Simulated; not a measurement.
Initial-state core-level shifts of neutral flerovium when its valence configuration changes from [Rn] 5f14 6d10 7s2 7p2. All-electron calculation, Dirac Kohn-Sham, BLYP, spin-unpolarised, spherical densities, finite nucleus; open shells fill j = l - 1/2 first; Fermi nuclear charge, rms radius 6.1 fm (estimated from 0.836 A^(1/3) + 0.57 fm). Program: a radial shooting solver on a logarithmic mesh with Libxc functionals. Shifts are changes of the shell-averaged eigenvalues in eV (positive: less bound); the change of the density at the nucleus, which sets a Mossbauer isomer shift, is in e/bohr^3, on a base of 4.197e+07.

| valence | 3s | 3d | 4p | 5p | density at nucleus |
|---|---|---|---|---|---|
| 5f14 6d10 7s1 7p3 | -2.983 | -2.978 | -2.990 | -2.988 | -2281 |
| 5f14 6d10 7p4 | -5.629 | -5.620 | -5.643 | -5.638 | -4842 |
| 5f14 6d9 7s2 7p3 | -5.040 | -5.050 | -5.014 | -4.974 | +671 |
| 5f13 6d10 7s2 7p3 | -15.678 | -15.679 | -15.218 | -13.852 | +2060 |
| 5f14 6d8 7s2 7p4 | -9.912 | -9.933 | -9.850 | -9.756 | +1328 |
| 5f13 6d10 7s1.5 7p3.5 | -17.067 | -17.065 | -16.610 | -15.241 | +786 |
| 5f12 6d10 7s2 7p4 | -31.610 | -31.612 | -30.626 | -27.754 | +4162 |
| 5f14 6d8 7s1 7p5 | -12.455 | -12.470 | -12.395 | -12.290 | -1430 |
| 5f13.5 6d10 7s1.5 7p3 | -9.272 | -9.270 | -9.053 | -8.385 | -164 |

Run times: 10 timed runs behind this took 0.24 to 0.27 s of wall time each (median 0.25 s), on one thread (processor not recorded).
